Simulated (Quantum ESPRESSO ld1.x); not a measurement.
Task: Th2+, 88 electrons, occupied as [Rn] 5f1 6d1. Calculated with ld1.x of Quantum ESPRESSO 7.5: non-relativistic Kohn-Sham, PBEsol, spin-unpolarised, spherical densities, point nucleus; relativity is left out, which matters for an element this heavy. Some entries of the table are withheld. Estimate them.

orbital,occ.,eigenvalue (hartree),<r^2> (bohr^2),<1/r> (bohr^-1)
1s,2,-3525.90,0.0003774,89.43
2s,2,-608.739,0.005806,21.18
2p,6,-588.501,0.004265,21.23
3s,2,-152.335,0.03513,8.319
3p,6,-142.482,0.03208,8.284
3d,10,-124.063,0.02433,8.232
4s,2,-38.0696,0.1596,3.746
4p,6,-33.5677,0.1606,3.668
4d,10,-25.1853,0.1607,3.514
4f,14,-13.6154,0.1549,3.265
5s,2,-8.53126,0.6898,1.717
5p,6,-6.82728,0.7587,(1)
5d,10,-3.87704,0.9711,1.421
6s,2,-1.67038,3.424,(2)
6p,6,-1.19851,4.322,0.6509
5f,1,-0.68953,2.494,0.9206
6d,1,-0.53620,8.516,0.4621

Result: 
(1) 5p <1/r> (bohr^-1): 1.627
(2) 6s <1/r> (bohr^-1): 0.7349

The run behind this took 1 s of wall time on one thread (processor not recorded).
